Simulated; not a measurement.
Reactions of `N[CH2][Zn][SiH3]`.

Computed with an electronic-structure code on PBE0-D4/def2-TZVP structures; ΔE is electronic, products minus reactants. CCSD(T)/CBS adds triple-zeta CCSD(T) − MP2 to the extrapolated MP2 energy (def2 sets, frozen cores). This one scheme is used for every species. Functionals use def2-TZVPP. Scalar relativity is left out up to krypton. Each species was taken in one conformer, which may not be the lowest.

```tsv
reaction	CCSD(T)/CBS(def2) (eV)
`N[CH2][Zn][SiH3]` + `COCS` → `COCS[SiH3]` + `N[CH2][ZnH]`	-0.40
`N[CH2][Zn][SiH3]` + `OC(O)(O)F` → `OC(O)(O)[SiH3]` + `N[CH2][Zn][F]`	?
`N[CH2][Zn][SiH3]` + `BSBC` → `B[S][Zn][CH2]N` + `CB[SiH3]`	0.15
`N[CH2][Zn][SiH3]` + `B1N[SiH2]1` → `[SiH3][SiH]1BN1` + `N[CH2][ZnH]`	0.15
`N[CH2][Zn][SiH3]` + `BOC[SiH3]` → `[BH2][Zn][SiH3]` + `NCOC[SiH3]`	1.86
`N[CH2][Zn][SiH3]` + `NC(O)(F)F` → `OC(F)(F)N[SiH3]` + `N[CH2][ZnH]`	-0.29
`N[CH2][Zn][SiH3]` + `FB[SiH2]Cl` → `[SiH3][Zn][Cl]` + `NC[SiH2]BF`	?
`N[CH2][Zn][SiH3]` + `F[CH2][Zn][F]` → `N[CH2][Zn][F]` + `[F][Zn][CH2][SiH3]`	-2.16
`N[CH2][Zn][SiH3]` + `OC(O)(O)F` → `OC(O)(F)O[SiH3]` + `N[CH2][ZnH]`	-0.70
`N[CH2][Zn][SiH3]` + `O[SiH2]S` → `O[SiH2]S[SiH3]` + `N[CH2][ZnH]`	?
```

Question: Fill in the missing values. (Best estimate.)

Answer: the program gave: `N[CH2][Zn][SiH3]` + `OC(O)(O)F` → `OC(O)(O)[SiH3]` + `N[CH2][Zn][F]`: -0.70 eV; `N[CH2][Zn][SiH3]` + `FB[SiH2]Cl` → `[SiH3][Zn][Cl]` + `NC[SiH2]BF`: -0.95 eV; `N[CH2][Zn][SiH3]` + `O[SiH2]S` → `O[SiH2]S[SiH3]` + `N[CH2][ZnH]`: -0.45 eV.

Largest T1 diagnostic: 0.016, for `F[CH2][Zn][F]`.

Wall times of runs on species here (6 to 14 atoms): PBE0-D4/def2-TZVPP single point (25 runs), 1.4 to 6 s each on 2 to 4 threads, plus one NVIDIA H100 GPU for one of the runs; PBE0-D4/def2-TZVP vibrational analysis (15 runs), 46 s to 3.1 min each on 2 to 4 threads, plus one NVIDIA H100 GPU for one of the runs. They ran on various AMD EPYC, Arm Neoverse and Intel Xeon processors (where recorded). Some hosts and some GPUs were shared, and the program was a development build.
